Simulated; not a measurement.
[Mn(H2O)(CN)5]- (C₅H₂MnN₅O⁻). Charge -1, multiplicity 4. Geometry PBE-D4/def2-SVP.

```xyz
14

Mn    0.140   -0.159   -0.168
O    -1.402    0.235    1.282
H    -1.834    0.993    0.828
H    -0.844    0.658    1.972
C     1.542   -0.352   -1.438
N     2.415   -0.462   -2.227
C    -1.133   -1.185   -1.263
N    -1.940   -1.782   -1.885
C     1.262    0.934    1.070
N     1.764    1.588    1.915
C     0.668   -1.784    0.810
N     0.949   -2.742    1.440
C    -0.529    1.530   -0.996
N    -1.059    2.527   -1.340
```

The 6-31G sets use Cartesian d functions. B3LYP takes the VWN-RPA correlation. At HF/6-31G the charge -1 quartet is spin-contaminated (final ⟨S²⟩ up to 5.53, 3.75 for a pure state).

Estimate the α-spin orbital energies around the gap (eV) with HF/6-31G, B3LYP-D4/6-31G, PBE0-D4/def2-SVP, PBE0-D4/def2-TZVP, ωB97M-V/def2-TZVP.


```csv
orbital,HF/6-31G,B3LYP-D4/6-31G,PBE0-D4/def2-SVP,PBE0-D4/def2-TZVP,ωB97M-V/def2-TZVP
HOMO−5,-10.13,-5.86,-6.21,-6.44,-8.86
HOMO−4,-9.92,-5.78,-6.05,-6.28,-8.63
HOMO−3,-9.89,-5.76,-6.04,-6.26,-8.62
HOMO−2,-9.81,-5.69,-5.92,-6.15,-8.48
HOMO−1,-9.20,-5.34,-5.64,-5.90,-8.19
HOMO,-9.18,-5.34,-5.64,-5.90,-8.18
LUMO,2.20,-0.64,-0.54,-0.77,1.09
LUMO+1,3.83,0.51,0.64,0.38,2.23
LUMO+2,6.02,2.59,3.10,2.70,4.15
LUMO+3,6.95,3.28,3.46,3.15,5.24
LUMO+4,7.07,3.52,3.71,3.39,5.32
LUMO+5,7.11,3.52,3.73,3.42,5.61
β HOMO,-8.53,-5.31,-5.57,-5.81,-8.12
β LUMO,5.52,-0.95,-0.79,-1.07,0.87
```

Time and hardware: 5 timed runs behind this (inputs of 14 atoms) needed 8.5 to 21 s of wall time each (median 15 s), on 2 threads of AMD EPYC 7R13, plus one NVIDIA H100 GPU for 2 of the runs. Of these: B3LYP-D4/6-31G single point, 12 s on 2 threads; wB97M-V/def2-TZVP single point, 21 s on one NVIDIA H100 GPU, with 2 threads. This isn't a like-for-like benchmark. The hosts and some GPUs were shared, so the times are rough. The program was a development build.
